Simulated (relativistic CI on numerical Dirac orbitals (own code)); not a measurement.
Electric-dipole transitions in Db38+

Method of calculation: Dirac-Coulomb-Breit CI, orbitals from a KLI potential per configuration, a model potential for QED, unscaled Slater integrals (own radial code, finite nucleus).

Configuration list (outside the closed core [Kr] 4d10): 4f14.5s2.5p5, 4f14.5s.5p6, 4f14.5s2.5p4.5d, 4f14.5s2.5p4.5f, 4f14.5s.5p5.5d, 4f14.5s2.5p4.5g, 4f14.5s.5p5.5f, 4f13.5s2.5p6, 4f14.5s2.5p3.5d.5f, 4f14.5p6.5d, 4f14.5s2.5p4.6s, 4f14.5s.5p5.5g, 4f14.5s.5p4.5d2, 4f14.5s2.5p4.6p, 4f14.5p6.5f, 4f14.5s2.5p3.5f.6s, 4f14.5p6.6s, 4f14.5s.5p4.5d.6s, 4f14.5s.5p5.6s, 4f14.5s2.5p4.6d, 4f13.5s2.5p5.5d, 4f14.5s2.5p3.5f.5g, 4f14.5p6.5g, 4f14.5s.5p4.5d.5g, 4f14.5p5.5d2, 4f14.5p4.5d3, 4f14.5p4.5d2.5f, 4f14.5p4.5d2.5g, 4f14.5s2.5p3.5d.6s, 4f14.5s2.5p2.5d2.6s, 4f14.5s2.5p2.5d.5f.6s, 4f14.5s.5p3.5d2.6s, 4f14.5s2.5p2.5d.5g.6s, 4f14.5s.5p3.5d.5f.6s, 4f14.5s2.5p3.6s2, 4f14.5s2.5p2.5d.6s2, 4f14.5s2.5p2.5f.6s2, 4f14.5s.5p3.5d.6s2, 4f14.5s2.5p2.5g.6s2, 4f14.5s.5p3.5f.6s2. Double excitations out of closed p, d and f shells are left out; levels of such configurations are missing from the list, as are those of other unlisted configurations, and high levels can miss mixing partners. These lack a partner that the ground configuration has and come out too high: 4f13.5s2.5p6, 4f14.5s2.5p4.6s, 4f14.5s2.5p4.6p, 4f14.5s2.5p4.6d, 4f13.5s2.5p5.5d.

| λ vac (nm) | Lower | Upper | A (s⁻¹) | log gf | S velocity/length |
| --- | --- | --- | --- | --- | --- |
| 2.9071 | 4f14.5s2.5p5 2P°_3/2 [1] | 4f14.5s2.5p4.6s 2P_3/2 [50] | 4.73e+12 | 0.38 | 0.97 |
| 3.8464 | 4f14.5s2.5p5 2P°_3/2 [1] | 4f14.5s2.5p4.5d 2P_3/2 [21] | 4.77e+12 | 0.63 | 0.82 |
| 3.8482 | 4f14.5s2.5p5 2P°_3/2 [1] | 4f14.5s2.5p4.5d 2S_1/2 [20] | 6.71e+12 | 0.47 | 0.85 |
| 3.8517 | 4f14.5s2.5p5 2P°_3/2 [1] | 4f14.5s2.5p4.5d 2D_5/2 [19] | 4.95e+12 | 0.82 | 0.86 |
| 3.8685 | 4f14.5s2.5p4.5f 4F°_7/2 [30] | 4f14.5s2.5p3.5d.5f 2H_9/2 [369] | 4.11e+12 | 0.97 | 0.84 |
| 3.8731 | 4f14.5s2.5p4.5f 4G°_9/2 [33] | 4f14.5s2.5p3.5d.5f 2H_11/2 [378] | 3.80e+12 | 1.01 | 0.83 |
| 3.8852 | 4f14.5s2.5p4.5f 4G°_11/2 [37] | 4f14.5s2.5p3.5d.5f 4H_13/2 [395] | 3.92e+12 | 1.09 | 0.83 |
| 4.3836 | 4f14.5s2.5p4.5d 4F_9/2 [9] | 4f14.5s.5p5.5d 2F°_7/2 [56] | 1.91e+12 | 0.64 | 1.06 |
| 4.3970 | 4f14.5s2.5p4.5d 2F_7/2 [5] | 4f14.5s.5p5.5d 2F°_5/2 [48] | 2.26e+12 | 0.60 | 1.06 |
| 4.5713 | 4f14.5s2.5p4.5d 2F_7/2 [5] | 4f14.5s.5p5.5d 4F°_7/2 [45] | 1.44e+12 | 0.56 | 1.10 |
| 4.6470 | 4f14.5s2.5p4.5d 4F_9/2 [9] | 4f14.5s.5p5.5d 4F°_9/2 [52] | 1.32e+12 | 0.63 | 1.12 |
| 5.7337 | 4f14.5s2.5p4.5d 2F_7/2 [5] | 4f14.5s2.5p4.5f 4G°_9/2 [33] | 1.20e+12 | 0.77 | 1.13 |
| 5.7598 | 4f14.5s2.5p4.5d 4D_5/2 [3] | 4f14.5s2.5p4.5f 4F°_7/2 [30] | 7.61e+11 | 0.48 | 1.10 |
| 6.2532 | 4f14.5s2.5p4.5f 4G°_9/2 [33] | 4f14.5s2.5p3.5d.5f 2H_11/2 [172] | 1.44e+12 | 1.00 | 0.75 |
| 6.3341 | 4f14.5s2.5p4.5d 4F_9/2 [9] | 4f14.5s2.5p4.5f 4G°_11/2 [37] | 1.03e+12 | 0.87 | 1.13 |
| 6.3451 | 4f14.5s2.5p4.5d 2F_7/2 [8] | 4f14.5s2.5p4.5f 2G°_9/2 [35] | 8.37e+11 | 0.70 | 1.10 |
| 6.4920 | 4f14.5s2.5p4.5f 4G°_11/2 [37] | 4f14.5s2.5p3.5d.5f 2I_13/2 [169] | 1.51e+12 | 1.13 | 0.76 |
| 6.5471 | 4f14.5s2.5p5 2P°_1/2 [7] | 4f14.5s2.5p4.5d 2D_3/2 [31] | 1.66e+12 | 0.63 | 0.78 |
| 6.5988 | 4f14.5s2.5p5 2P°_3/2 [1] | 4f14.5s2.5p4.5d 2D_5/2 [13] | 1.46e+12 | 0.76 | 0.81 |
| 6.7190 | 4f14.5s2.5p5 2P°_3/2 [1] | 4f14.5s2.5p4.5d 2P_3/2 [12] | 1.04e+12 | 0.45 | 0.72 |

Terms are leading LS components. Brackets give the number of a level in order of energy, since labels repeat. The list gives strong lines, with weight on those to low levels, among the lowest 400 of 8548 levels, so that lines to higher ones, which can be the strongest, are missing. Levels whose partners in the same complex of configurations lie outside the list can be far off, and so can their lines. Rates are taken at the computed energies, electric ones in the length gauge. A velocity-to-length ratio far from 1 marks an uncertain rate.

At this charge energies of transitions that change n are usually good to better than 1 %, and those within a shell (Δn = 0) to a few per cent.

**Question.** From the table, what is the radiative lifetime of 4f14.5s2.5p4.6s 2P_3/2?

**Answer.** The listed rates from this level add up to about 4.73e+12 s⁻¹, 100 % of its decay; with all channels τ = 2.11e-13 s.

LS names give the leading component of a level, which can be under half, so a name can repeat, a term be missing and a line seem to break the LS rules.

Cost: the calculation behind this took 11 s (wall time) on one thread of AMD EPYC 7B13 (Zen 3). The host was shared with other jobs.
